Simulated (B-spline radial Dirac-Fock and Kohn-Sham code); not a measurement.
Photoionisation of protactinium ions at W Kα (59318.2 eV)

Method: independent-particle photoionisation in a Dirac-Hartree-Slater potential with a Latter tail, all multipoles, thresholds from Dirac-Fock ΔSCF. Computed with a radial B-spline solver. Cross sections in kb; a dash marks an empty subshell or a threshold above the photon energy.

```
 ion           configuration  total    4d3/2     4f5/2     4f7/2    5p3/2    6p3/2
  Pa        [Rn] 5f2 6d1 7s2  2.471  0.00573  0.000160  0.000175  0.00805  0.00131
 Pa⁺            [Rn] 5f2 7s2  2.471  0.00573  0.000160  0.000175  0.00805  0.00134
Pa⁵⁺  [Xe] 4f14 5d10 6s2 6p6  2.471  0.00573  0.000160  0.000175  0.00814  0.00168
```
